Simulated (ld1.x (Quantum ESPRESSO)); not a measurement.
**Before and after: TM potential for Fm**

fermium, norm-conserving Troullier–Martins (Kleinman–Bylander form), made with ld1.x (Quantum ESPRESSO) 7.5 (LDA (PZ), scalar-relativistic). Core [Xe] 4f14 5d10 6s2, reference 5f12 6p6 6d0 7s2 7p0. Waves: 7s (bound): rc 2.30 bohr; 6p (bound): rc 1.65 bohr; 5f (bound): rc 1.40 bohr; 6d (bound, empty): rc 0.70 bohr. Local part: the d channel. Core correction: Bessel-smoothed model core, default radius (core density twice the valence density).

All-electron outer shells of the reference configuration (LDA (PZ), scalar-relativistic, ld1.x):

```csv
shell,level (eV),outermost node (bohr),outermost maximum (bohr)
5d,-136.50,0.37,0.68
6s,-60.35,0.66,1.14
6p,-25.13,0.76,1.39
5f,-5.13,0.37,0.82
7s,-4.26,1.50,3.14
7p,-0.89,1.99,4.99
6d,-0.67,0.91,2.42
```

Change: wave 5f (bound): rc 1.40 bohr becomes 5f (bound): rc 1.88 bohr.

Cutoffs: the cutoffs (Ry, on a coarse ladder) from which the occupation-weighted sum of valence levels, in a spherical-Bessel basis at the reference potential, stays within 10 and 1 mRy of its value at 400 Ry; they do not see the model core or the augmentation charge, which bear on the density cutoff. Errors are all-electron minus pseudo energies relative to the spin-unpolarised reference configuration.

Task: Predict the effect on cutoff, ghosts and configuration errors.

Result: The potential gets softer (160 Ry and 230 Ry → 110 Ry and 180 Ry); both files keep a bound ghost (d, p, s); of the 8 tests that both files solve, the error grows in 2 and shrinks in 1 by more than 15 % and 0.3 meV (median size 23.3 → 27.3 meV); the range in which the f phases agree narrows (upper end at the end of the scan → 2.2). A larger radius leaves more room for a smooth pseudo-wave, so fewer plane waves are needed.

```tsv
quantity	base	changed
cutoff, loose	160 Ry	110 Ry
cutoff, tight	230 Ry	180 Ry
loose cutoff by channel (10 mRy a level)	s 10 Ry, p 50 Ry, f 140 Ry	s 10 Ry, p 50 Ry, f 90 Ry
bound ghosts	s, d (extra level of the local part), p	s, d (extra level of the local part), p
tests counted (converged, no solver errors)	8 of 9	8 of 9
error for 5f12 6p6 6d0 7s1 7p0, meV [ΔE 7.01 eV]	-5.7	-5.6
error for 5f12 6p6 6d0 7s0 7p0, meV [ΔE 19.91 eV]	-24	-23
error for 5f11 6p6 6d0 7s0 7p0, meV [ΔE 47.34 eV]	-22	-0.1
error for 5f13 6p6 6d0 7s0 7p0, meV [ΔE 6.66 eV]	-170	-152
error for 5f12 6p6 6d0 7s1 7p1, meV [ΔE 3.54 eV]	-12	-12
error for 5f12 6p6 6d0 7s0 7p1, meV [ΔE 11.69 eV]	-31	-31
error for 5f12 6p6 6d0 7s2 7p0 (spin-polarised), meV [ΔE -0.51 eV]	+28	+58
error for 5f12 6p6 6d0 7s1 7p0 (spin-polarised), meV [ΔE 6.28 eV]	+15	+44
s: phases at 2.49 bohr within 0.05 rad from the reference energy up to (Ry; the scan ends near 5)	0.4	0.4
p: phases at 2.49 bohr within 0.05 rad from the reference energy up to (Ry; the scan ends near 5)	2.2	2.2
d: phases at 2.49 bohr within 0.05 rad from the reference energy up to (Ry; the scan ends near 5)	to the end of the scan	to the end of the scan
f: phases at 2.49 bohr within 0.05 rad from the reference energy up to (Ry; the scan ends near 5)	to the end of the scan	2.2
```

Base: Tests not counted: 5f11 6p6 6d1 7s2 7p0 (solver errors, printed error -3.3 eV). These tests converged, but a pseudo level misses the all-electron one widely, so the file describes the atom poorly there or has found another state: 5f12 6p6 6d0 7s0 7p0: empty 7p by 3.0 eV (a node warning on the way). The 6d radius (0.70 bohr) lies inside the outermost node of the all-electron wave (0.91 bohr), which a nodeless pseudo-wave cannot match soundly. Changed file: Tests not counted: 5f11 6p6 6d1 7s2 7p0 (solver errors, printed error -3.3 eV). These tests converged, but a pseudo level misses the all-electron one widely, so the file describes the atom poorly there or has found another state: 5f12 6p6 6d0 7s0 7p0: empty 7p by 3.0 eV (a node warning on the way). The 6d radius (0.70 bohr) lies inside the outermost node of the all-electron wave (0.91 bohr), which a nodeless pseudo-wave cannot match soundly. A true bound ghost makes a file unfit for plane-wave use even where its test errors are small: the radial tests pick states by their node count and pass the ghost by. Where a test does run into it, the solver fails or the error is huge.

Time and hardware: of two timed runs behind this, the shorter took 2.9 s of wall time and the longer 3 s, on one thread (processor not recorded).
